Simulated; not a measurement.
Reactions of H$_{9}$NSi$_{2}$Sn, SMILES `[SiH3][NH][SnH2][SiH3]`.

Program: an electronic-structure code. Geometries: PBE0-D4/def2-TZVP. ΔE: electronic, gas phase. CCSD(T)/CBS adds triple-zeta CCSD(T) − MP2 to the extrapolated MP2 energy (def2 sets, frozen cores). This one scheme is used for every species. Functionals use def2-TZVPP. B3LYP here is the variant with VWN-RPA as its local correlation; programs differ in this. def2 core potentials past Kr. For Ge, In, Sn outer-core shells are correlated without core-valence functions, which leaves a few kJ/mol of doubt a bond. Scalar relativity is left out up to krypton. One conformer a species, not always the lowest.

```csv
reaction,B3LYP-D4 (kJ/mol),CCSD(T)/CBS(def2) (kJ/mol)
`[SiH3][NH][SnH2][SiH3]` + `[OH][InH2]` → `[SiH3][O][InH2]` + `[SiH3][NH][SnH3]`,-75,-75
`[SiH3][NH][SnH2][SiH3]` + `C[SiH2][SiH](O)F` → `C[SiH2][SiH](F)[SiH3]` + `[OH][SnH2][NH][SiH3]`,109,109
`[SiH3][NH][SnH2][SiH3]` + CH₃SH → `CS[SiH3]` + `[SiH3][NH][SnH3]`,-23,-23
`[SiH3][NH][SnH2][SiH3]` + `[SH][GeH3]` → `[SiH3][S][GeH3]` + `[SiH3][NH][SnH3]`,-29,-31
`[SiH3][NH][SnH2][SiH3]` + CH₃OH → `CO[SiH3]` + `[SiH3][NH][SnH3]`,-57,-54
`[SiH3][NH][SnH2][SiH3]` + HCl → `[SiH3][SnH2][Cl]` + `N[SiH3]`,-92,-85
`[SiH3][NH][SnH2][SiH3]` + `BS` → `BS[SiH3]` + `[SiH3][NH][SnH3]`,-15,-16
`[SiH3][NH][SnH2][SiH3]` → `N[SiH]([SiH3])[SnH3]`,5,13
```

Largest T1 diagnostic: 0.017, for `[OH][InH2]`.

Wall-clock times of runs on species here (2 to 14 atoms): PBE0-D4/def2-TZVPP single point (19 runs), 0.2 to 6 s each on 2 to 4 threads, plus one NVIDIA H100 GPU for one of the runs; PBE0-D4/def2-TZVP vibrational analysis (16 runs), 1.5 s to 4.6 min each on 2 to 4 threads. They ran on various AMD EPYC, Arm Neoverse and Intel Xeon processors (where recorded). Some hosts and some GPUs were shared, and the program was a development build.
